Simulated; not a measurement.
Results of a calculation; reference values are marked as such.
Charge is removed step by step from the 1s1/2 level of neutral rutherfordium, starting from [Rn] 5f14 6d2 7s2. Code: a radial shooting solver on a logarithmic mesh with Libxc functionals. Model: Dirac Kohn-Sham, BLYP, spin-unpolarised, spherical densities, point nucleus; open shells fill j = l - 1/2 first.

removed (e)  E - E(0) (eV)  eigenvalue (eV)  E minus straight line (eV)
0                    0.000          -157796                       0.000
0.25                 39510          -158281                    -180.795
0.5                  79140          -158763                    -240.673
0.75                118891          -159244                    -180.168
1                   158762          -159721                       0.000

Removing the whole electron costs 158762 eV by Delta-SCF, against 157796 eV from minus the eigenvalue at the starting occupation. Slater's transition state (half an electron removed) gives 158763 eV. Integrating minus the eigenvalue over the occupation (Janak's theorem) gives 158762 eV. The mean slope of the eigenvalue, de/dn, is 1920 eV per electron.

Time and hardware: 5 timed runs behind this took 0.25 to 0.29 s of wall time each (median 0.26 s), on one thread (processor not recorded).
